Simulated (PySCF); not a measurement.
C$_{2}$H$_{3}$O (SMILES C=C=[OH+]), charge +1, singlet, geometry from GFN2-xTB; M062X/def2-SVP, IEF-PCM(acetonitrile) (PySCF).

PySCF was given this input:
```python
from pyscf import gto, scf, dft, solvent

mol = gto.Mole()
mol.atom = '''
    C    -0.01166182   -0.08945283   -1.26513497
    C    -0.00757544   -0.00008331   -0.00740794
    H     0.04865840    0.76815996   -1.92812251
    H    -0.05703832   -1.03326988   -1.79977604
    O     0.10024135    0.07934483    1.19620992
    H    -0.67812734    0.16756814    1.79347667
'''
mol.basis = 'def2-svp'
mol.charge = 1
mol.verbose = 4
mol.build()

mf = dft.RKS(mol)
mf.xc = 'm062x'
mf = mf.PCM()
mf.with_solvent.method = 'IEF-PCM'
mf.with_solvent.eps = 35.688
mf.kernel()
```

The log (banner, timings and long lists left out):

```
PySCF version 2.14.0

[INPUT] verbose = 4
[INPUT] num. atoms = 6
[INPUT] num. electrons = 22
[INPUT] charge = 1
[INPUT] spin (= nelec alpha-beta = 2S) = 0
[INPUT] symmetry False subgroup None
[INPUT] Mole.unit = angstrom
[INPUT] Symbol           X                Y                Z      unit          X                Y                Z       unit  Magmom
[INPUT]  1 C     -0.011661820000  -0.089452830000  -1.265134970000 AA   -0.022037645914  -0.169041349767  -2.390758603910 Bohr   0.0
[INPUT]  2 C     -0.007575440000  -0.000083310000  -0.007407940000 AA   -0.014315506873  -0.000157433083  -0.013998977747 Bohr   0.0
[INPUT]  3 H      0.048658400000   0.768159960000  -1.928122510000 AA    0.091951049660   1.451611944257  -3.643623478509 Bohr   0.0
[INPUT]  4 H     -0.057038320000  -1.033269880000  -1.799776040000 AA   -0.107786803405  -1.952597085962  -3.401083801154 Bohr   0.0
[INPUT]  5 O      0.100241350000   0.079344830000   1.196209920000 AA    0.189428697857   0.149939998100   2.260509136288 Bohr   0.0
[INPUT]  6 H     -0.678127340000   0.167568140000   1.793476670000 AA   -1.281474950180   0.316657891803   3.389179717097 Bohr   0.0

nuclear repulsion = 65.453798607188
number of shells = 27
number of NR pGTOs = 93
number of NR cGTOs = 57
basis = def2-svp
ecp = {}

******** <class 'pyscf.solvent._attach_solvent.PCMRKS'> ********
method = PCMRKS
initial guess = minao
damping factor = 0
level_shift factor = 0
DIIS = <class 'pyscf.scf.diis.CDIIS'>
diis_start_cycle = 1
diis_space = 8
diis_damp = 0
SCF conv_tol = 1e-09
SCF conv_tol_grad = None
SCF max_cycles = 50
direct_scf = True
direct_scf_tol = 1e-13
XC library pyscf.dft.libxc version 7.1.2
    S. Lehtola, C. Steigemann, M. J. T. Oliveira, and M. A. L. Marques,  SoftwareX 7, 1–5 (2018)
XC functionals = m062x
    Y. Zhao and D. G. Truhlar,  Theor. Chem. Acc. 120, 215 (2008)
    Y. Zhao and D. G. Truhlar,  Theor. Chem. Acc. 120, 215 (2008)
radial grids:
    Treutler-Ahlrichs [JCP 102, 346 (1995); DOI:10.1063/1.469408] (M4) radial grids

becke partition: Becke, JCP 88, 2547 (1988); DOI:10.1063/1.454033
pruning grids: <function nwchem_prune>
grids dens level: 3
symmetrized grids: False
atomic radii adjust function: <function treutler_atomic_radii_adjust>
small_rho_cutoff = 0
******** <class 'pyscf.solvent.pcm.PCM'> (In testing) ********

WARN: PCM is an experimental feature. It is still in testing.
Features and APIs may be changed in the future.

lebedev_order = 29 (302 grids per sphere)
eps = 35.688
frozen = False
Set gradient conv threshold to 3.16228e-05
Initial guess from minao.
tot grids = 71744
PCM E_diel = -0.000219001542050259
Solvent Energy = -0.000219001542050259
init E= -153.5793034687
  HOMO = -0.294376741277913  LUMO = -0.0734566458449963  gap/eV = 6.01154
PCM E_diel = -0.116296967532807
Solvent Energy = -0.116296967532807
cycle= 1 E= -152.722506251646  delta_E= 0.857  |g|= 0.467  |ddm|= 2.51
  HOMO = -0.442051021066675  LUMO = -0.143496490920637  gap/eV = 8.12408
PCM E_diel = -0.108929027509441
Solvent Energy = -0.108929027509441
cycle= 2 E= -152.724563495956  delta_E= -0.00206  |g|= 0.511  |ddm|= 0.744
  HOMO = -0.418052260328849  LUMO = -0.0884924816547494  gap/eV = 8.96778
PCM E_diel = -0.110252599519555
Solvent Energy = -0.110252599519555
cycle= 3 E= -152.77964592622  delta_E= -0.0551  |g|= 0.0434  |ddm|= 0.386
  HOMO = -0.410625712853762  LUMO = -0.0777205738265119  gap/eV = 9.05881
PCM E_diel = -0.11010898018385
Solvent Energy = -0.11010898018385
cycle= 4 E= -152.780098199541  delta_E= -0.000452  |g|= 0.0164  |ddm|= 0.051
  HOMO = -0.413009129960455  LUMO = -0.0796102546147486  gap/eV = 9.07225
PCM E_diel = -0.110036753074701
Solvent Energy = -0.110036753074701
cycle= 5 E= -152.780155639241  delta_E= -5.74e-05  |g|= 0.0071  |ddm|= 0.0166
  HOMO = -0.413028090401406  LUMO = -0.0787478005726427  gap/eV = 9.09623
PCM E_diel = -0.110057371646964
Solvent Energy = -0.110057371646964
cycle= 6 E= -152.780168922063  delta_E= -1.33e-05  |g|= 0.00254  |ddm|= 0.00709
  HOMO = -0.412626573985864  LUMO = -0.0784219753233542  gap/eV = 9.09417
PCM E_diel = -0.110041703309963
Solvent Energy = -0.110041703309963
cycle= 7 E= -152.780171126174  delta_E= -2.2e-06  |g|= 0.00071  |ddm|= 0.00323
  HOMO = -0.412743603239021  LUMO = -0.0784461738482056  gap/eV = 9.09670
PCM E_diel = -0.110043170442864
Solvent Energy = -0.110043170442864
cycle= 8 E= -152.780171327664  delta_E= -2.01e-07  |g|= 6.07e-05  |ddm|= 0.000995
  HOMO = -0.412743469134015  LUMO = -0.0784324256222129  gap/eV = 9.09707
PCM E_diel = -0.110042999695104
Solvent Energy = -0.110042999695104
cycle= 9 E= -152.780171330463  delta_E= -2.8e-09  |g|= 7.11e-06  |ddm|= 0.000149
  HOMO = -0.412744525681219  LUMO = -0.0784329133058961  gap/eV = 9.09708
PCM E_diel = -0.110043050525206
Solvent Energy = -0.110043050525206
cycle= 10 E= -152.780171330487  delta_E= -2.46e-11  |g|= 1.61e-06  |ddm|= 1.72e-05
  HOMO = -0.412744487509771  LUMO = -0.0784329681563749  gap/eV = 9.09708
PCM E_diel = -0.110043045603195
Solvent Energy = -0.110043045603195
Extra cycle  E= -152.780171330487  delta_E= 7.39e-13  |g|= 1.15e-06  |ddm|= 3.57e-06
converged SCF energy = -152.780171330487
```
